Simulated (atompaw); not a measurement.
Building the PAW (atompaw) potential for gold (PBE, scalar-relativistic).

The input file (atompaw 4.2.0.5):

```
Au 79
GGA-PBE scalarrelativistic loggrid 2001 logderivrange -12 5 426
6 6 5 4 0 0
6 0 0
6 1 0
5 2 9
0 0 0
c
c
c
c
v
v
c
c
c
v
v
c
c
v
v
3
2.10 1.65 1.70 1.20
n
n
y
-0.45
n
y
-5.95
n
custom polynom2 7 10 vanderbiltortho sinc
4 0 vpsmatchnc
1.00
1.40
2.00
2.10
2.10
2.00
1.05
1.05
PWSCFOUT
UPFDX 0.0125d0 UPFXMIN -7.d0 UPFZMESH 79.d0
END
```

Command:

```bash
atompaw < Au.input > Au.log
```

Output (summary file):

```
Completed calculations for Au (AE)

 Exchange-correlation type: GGA, Perdew-Burke-Ernzerhof

 Radial integration grid is logarithmic
 r0 =   8.6915222E-05 h =   6.8663025E-03   n =      2001 rmax =   8.0000000E+01

 Scalar relativistic calculation

 AEatom converged in  39 iterations
   nz     =  79.00
   delta  =       1.612848137078E-15

 All Electron Orbital energies:
  n  l      occupancy      energy
  1  0      2.0000000E+00 -5.9394527E+03
  2  0      2.0000000E+00 -1.0492424E+03
  3  0      2.0000000E+00 -2.4886690E+02
  4  0      2.0000000E+00 -5.5266810E+01
  5  0      2.0000000E+00 -9.5553461E+00
  6  0      0.0000000E+00 -1.6726035E+00
  2  1      6.0000000E+00 -9.0713312E+02
  3  1      6.0000000E+00 -2.0765662E+02
  4  1      6.0000000E+00 -4.1756910E+01
  5  1      6.0000000E+00 -5.9751811E+00
  6  1      0.0000000E+00 -1.0739797E+00
  3  2      1.0000000E+01 -1.6368360E+02
  4  2      1.0000000E+01 -2.5549547E+01
  5  2      9.0000000E+00 -2.0090447E+00
  4  3      1.4000000E+01 -7.5583558E+00

 Total energy
   Total                    :   -38021.49130215089099

 ---
 Completed calculations for Au (SC)

 Exchange-correlation type: GGA, Perdew-Burke-Ernzerhof

 Radial integration grid is logarithmic
 r0 =   8.6915222E-05 h =   6.8663025E-03   n =      2001 rmax =   8.0000000E+01

 Scalar relativistic calculation

 SCatom converged in   5 iterations
   nz     =  79.00
   delta  =       1.000718088135E-15

 Valence Electron Orbital energies:
  n  l      occupancy      energy
   5  0      2.0000000E+00 -9.5553461E+00
   6  0      0.0000000E+00 -1.6726035E+00
   5  1      6.0000000E+00 -5.9751811E+00
   6  1      0.0000000E+00 -1.0739797E+00
   5  2      9.0000000E+00 -2.0090447E+00
   4  3      1.4000000E+01 -7.5583558E+00

 Total energy
   Total                    :   -38021.49130204057292
   Valence                  :    -1774.87154715365591

 PAW parameters:
       lmax =            3
         rc =    2.1019090883635125
        irc =         1471
   rc_shape =    1.6528716995080155
    rc_vloc =    1.7106056455130134
    rc_core =    1.2051990627498672
   Vloc: VPS match (norm-conservation) with l= 4;e=   0.0000E+00
   Projector type: improved polynomial pseudization + Vanderbilt ortho.
   Sinc^2 compensation charge shape zeroed at   1.6529E+00

 Number of basis functions     8
 No.   n  nodes  l      Energy         Cp coeff         Occ
  1    5    4    0   -0.9555346E+01  0.8385239E+00  0.2000000E+01
  2    6    5    0   -0.1672604E+01  0.6140327E+01  0.0000000E+00
  3    5    3    1   -0.5975181E+01  0.3963879E+00  0.6000000E+01
  4    6    4    1   -0.1073980E+01  0.4068548E+01  0.0000000E+00
  5    5    2    2   -0.2009045E+01  0.3375455E+01  0.9000000E+01
  6  999    3    2   -0.4500000E+00  0.3039793E+00  0.0000000E+00
  7    4    0    3   -0.7558356E+01  0.1707015E+01  0.1400000E+02
  8  999    1    3   -0.5950000E+01  0.3436626E+03  0.0000000E+00

 Eigenvalues of overlap operator (in the basis of projectors):
    1        4.10595668E-01
    2        1.08715756E+00
    3        1.80866906E+00
    4        3.33093783E+01
    5        6.74554383E+01
    6        1.19779855E+02
    7        4.84792465E+02
    8        2.75605912E+05

 Orbital leakage outside PAW augmentation regions
   orb  is_core?  %out_of_sphere
   1 0    T           0.00
   2 0    T           0.00
   3 0    T           0.00
   4 0    T           0.00
   5 0    F           0.20
   6 0    F          63.88
   2 1    T           0.00
   3 1    T           0.00
   4 1    T           0.00
   5 1    F           1.19
   6 1    F          85.36
   3 2    T           0.00
   4 2    T           0.00
   5 2    F          14.68
   4 3    F           0.01

 Summary of PAW energies
   Total valence energy     :  -1774.87062171823868
   Smooth energy            :    102.18341822027475
   One center               :  -1877.05403993851337
   Smooth kinetic           :    137.71917511606111
   Vloc energy              :    -55.83110781583899
   Smooth exch-corr         :    -17.23933943106046
   One-center xc            :   -706.02705126127989
```

The run took about 16 s on one core of a shared server CPU.
